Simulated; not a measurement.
Reactions of CH7ClSiSn (`C[SiH](Cl)[SnH3]`).

Calculated with an electronic-structure code (gas phase, PBE0-D4/def2-TZVP geometries, no zero-point term in ΔE). CCSD(T)/CBS is the MP2 limit (def2-TZVPP, def2-QZVPP) plus CCSD(T) − MP2 in def2-TZVPP, frozen cores. This one scheme is used for every species. Functionals use def2-TZVPP. Open shells (•) are unrestricted, without spin–orbit coupling. Elements past krypton have def2 core potentials. For Br, Ge, I, Sn outer-core shells are correlated without core-valence functions, which leaves a few kJ/mol of doubt a bond. Scalar relativity is left out up to krypton. One conformer a species, not always the lowest. Close contacts that the SMILES don't draw, and that count in the energies: Cl···Al 2.46 Å in `C[SiH2][AlH][CH2]Cl`.

| reaction | PBE0-D4 (kcal/mol) | MP2/CBS(def2) (kcal/mol) | r2SCAN-D4 (kcal/mol) |
| --- | --- | --- | --- |
| `C[SiH](Cl)[SnH3]` + `BN` → `BN[SiH](C)Cl` + `[SnH4]` | -5.3 | -6.7 | -7.1 |
| `C[SiH](Cl)[SnH3]` + `F[CH]1[O][GeH2]1` → `[SnH3][CH]1[O][GeH2]1` + `C[SiH](F)Cl` | -32.6 | -43.4 | -34.9 |
| `C[SiH](Cl)[SnH3]` + H₂O → `C[SiH](O)[SnH3]` + HCl | 4.9 | 5.3 | 3.5 |
| `C[SiH](Cl)[SnH3]` → `[CH2]` (triplet) + `Cl[SiH2][SnH3]` | 115.4 | 120.0 | 111.0 |
| `C[SiH](Cl)[SnH3]` + `C[SiH2][AlH][CH2]Cl` → `C[SiH](Cl)CCl` + `C[SiH2][AlH][SnH3]` | -3.1 | -3.1 | -2.2 |
| `C[SiH](Cl)[SnH3]` + `N[SiH2]I` → `N[SiH2][SnH3]` + `C[SiH](Cl)I` | 2.9 | 2.5 | 3.1 |
| `C[SiH](Cl)[SnH3]` + `N[CH2][GeH2][OH]` → `C[SiH](Cl)CN` + `[OH][GeH2][SnH3]` | -7.4 | -6.7 | -8.0 |
| `C[SiH](Cl)[SnH3]` → `C[SiH]Cl`• + `[SnH3]`• | 66.5 | 73.5 | 63.3 |
| `C[SiH](Cl)[SnH3]` + HBr → `[Br][SnH3]` + `C[SiH2]Cl` | -18.0 | -20.4 | -19.5 |
| `C[SiH](Cl)[SnH3]` → `[CH3][SnH3]` + `[SiH]Cl` | 61.8 | 62.2 | 62.6 |

(1) Give the CCSD(T)/CBS values in the same order. (An estimate is asked.)

Largest T1 diagnostic: 0.015, for `F[CH]1[O][GeH2]1`.

## Answers

(1) The calculation gave: -6.8, -40.2, 4.2, 116.1, -3.4, 2.7, -6.6, 71.8, -19.7, 57.9 kcal/mol.

Wall-clock times of runs on species here (2 to 13 atoms): PBE0-D4/def2-TZVPP single point (28 runs), 0.2 to 4.6 s each on 2 to 4 threads; CCSD(T)/def2-QZVPP single point (8 runs), 0.95 to 88 s each on 2 threads, plus one NVIDIA H100 GPU for one of the runs; MP2/def2-QZVPP single point (20 runs), 4.7 to 32 s each on 2 to 4 threads; PBE0-D4/def2-TZVP vibrational analysis (22 runs), 0.8 s to 3.6 min each on 2 to 4 threads. They ran on various AMD EPYC, Arm Neoverse and Intel Xeon processors (where recorded). Some hosts and some GPUs were shared with other jobs. The program was a development build.
